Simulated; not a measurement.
Problem. Species: the californium ion Cf29+. Configuration: [Xe] 4f14 5d1. All-electron calculation, scalar-relativistic Kohn-Sham, PBE, spin-unpolarised, spherical densities, point nucleus. Program: a radial shooting solver on a logarithmic mesh with Libxc functionals. Some entries of the table are withheld. Estimate them.

orbital  occ.  eigenvalue (hartree)  <r^2> (bohr^2)
1s          2                   (1)       0.0002169
2s          2             -986.8881        0.003214
2p          6                   (2)             (3)
3s          2             -276.0930         0.02060
3p          6                   (4)         0.02273
3d         10             -187.5597         0.01902
4s          2             -93.92805         0.09293
4p          6             -77.57283          0.1101
4d         10             -62.77008          0.1180
4f         14             -47.71359          0.1100
5s          2                   (5)          0.3476
5p          6             -35.96273          0.4195
5d          1             -30.22612          0.4933

Solution. 
(1) 1s eigenvalue (hartree): -5022.177
(2) 2p eigenvalue (hartree): -804.4291
(3) 2p <r^2> (bohr^2): 0.002991
(4) 3p eigenvalue (hartree): -226.2092
(5) 5s eigenvalue (hartree): -41.75440

The run behind this took 0.15 s of wall time on one thread (processor not recorded).
